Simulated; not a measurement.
```yaml
crystal:
  periodic: [false, false, false]
  atoms:
    - {symbol: N, position_ang: [-0.159286, 1.390267, 1.032635]}
    - {symbol: Si, position_ang: [-0.181697, -0.071638, 0.208164]}
    - {symbol: O, position_ang: [-0.531770, -1.186031, 1.344348]}
    - {symbol: C, position_ang: [0.627611, -0.467844, -1.346567]}
    - {symbol: O, position_ang: [-0.847766, -0.112336, -1.284385]}
    - {symbol: H, position_ang: [-0.145900, 1.444767, 2.035273]}
    - {symbol: H, position_ang: [-0.164230, 2.282142, 0.572417]}
    - {symbol: H, position_ang: [-0.482430, -2.105869, 1.081062]}
    - {symbol: H, position_ang: [0.780571, -1.484029, -1.708266]}
    - {symbol: H, position_ang: [1.188095, 0.259374, -1.931782]}
basis:
  gaussian: {orbitals: x2c-TZVPPall}
hamiltonian: {xc: {name: revPBE}, pseudopotentials: {relativity: none}}
```

```sh
$ dft run in.yaml --threads 4 --pin off --events-out ev --progress --plain --max-ram 10444MiB
```

Shortened log:

```
Functional definition: revPBE
1234 factors; their error is unknown
mean field evaluation 1: about -14560.0739 eV, gradient 1.0e2 eV
mean field evaluation 2: about -14515.7103 eV, gradient 1.7e2 eV
mean field evaluation 4: about -14578.4297 eV, gradient 2.1e1 eV
mean field evaluation 8: about -14579.1949 eV, gradient 2.9e-1 eV
mean field evaluation 16: about -14579.1670 eV, gradient 1.1e-3 eV
mean field -14579.16697076 eV, -535.7745040612 hartree, gradient 5.5e-5 eV, S^2 0.000000; 0 other end points of the search recorded, 0 dependent functions left out
reference -14579.16702067 eV, -535.7745058954 hartree; 24, 24 occupied and 212, 212 virtual orbitals, 1234 factors
WARN: the results are in doubt because the basis set is contracted for relativity, which is off
Total energy: -14579.16702067 eV, -535.7745058954 hartree
In doubt: the basis set is contracted for relativity, which is off
```

Run time 2.2 s (4 threads of an Intel Xeon Platinum 8375C on a shared host); peak host memory 0.29 GiB.
